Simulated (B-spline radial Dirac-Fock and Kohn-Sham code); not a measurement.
Compton profile of Am²⁸⁺

System: Am²⁸⁺ in the configuration [Kr] 4d10 4f14 5s2 5p5.

Level of theory: the impulse approximation on Dirac-Fock orbitals of the configuration average with a finite nucleus; a radial finite-basis atomic code. pz is in atomic units of momentum; subshell profiles are per electron, for a selection of subshells; open shells are spread over both j values by their weights.

| pz | J total | J 2p3/2 | J 3s1/2 | J 3d5/2 | J 5p3/2 |
| --- | --- | --- | --- | --- | --- |
| 1.7 | 3.292 | 0.0147 | 0.0532 | 0.0242 | 0.122 |
| 2.4 | 3.026 | 0.0147 | 0.0509 | 0.0242 | 0.0950 |
| 3.4 | 2.642 | 0.0147 | 0.0467 | 0.0242 | 0.0489 |
| 4.8 | 2.250 | 0.0146 | 0.0393 | 0.0241 | 0.0173 |
| 6.8 | 1.792 | 0.0146 | 0.0280 | 0.0239 | 0.0142 |
| 9.6 | 1.173 | 0.0144 | 0.0150 | 0.0228 | 0.00505 |
| 14 | 0.6340 | 0.0137 | 0.00560 | 0.0187 | 0.00165 |
| 19 | 0.3580 | 0.0122 | 0.00427 | 0.0123 | 0.00102 |
| 28 | 0.1535 | 0.00852 | 0.00309 | 0.00416 | 0.000141 |
| 39 | 0.06790 | 0.00452 | 0.000862 | 0.000933 | 0.000109 |
| 56 | 0.02559 | 0.00144 | 0.000146 | 0.000105 | 4.76e-05 |
| 79 | 0.009916 | 0.000314 | 0.000126 | 8.64e-06 | 1.03e-05 |

Q: What is the peak value J(0), and which subshell contributes most to it?

A: J(0) = 3.593. The 5p3/2 subshell gives the largest part, 13 %.

Mean momentum ⟨p⟩ by subshell (a.u.): 1s1/2 119, 2s1/2 42.1, 2p1/2 54.5, 2p3/2 42.9, 3s1/2 20.8, 3p1/2 24.7, 3p3/2 21.2, 3d3/2 25.5, 3d5/2 24.5, 4s1/2 11.2, 4p1/2 12.6, 4p3/2 11.2, 4d3/2 12.7, 4d5/2 12.3, 4f5/2 13.6, 4f7/2 13.4, 5s1/2 6.31, 5p1/2 6.88, 5p3/2 6.34.

Values without a named source are computed, but for edge energies of neutral atoms, which are taken from tables.
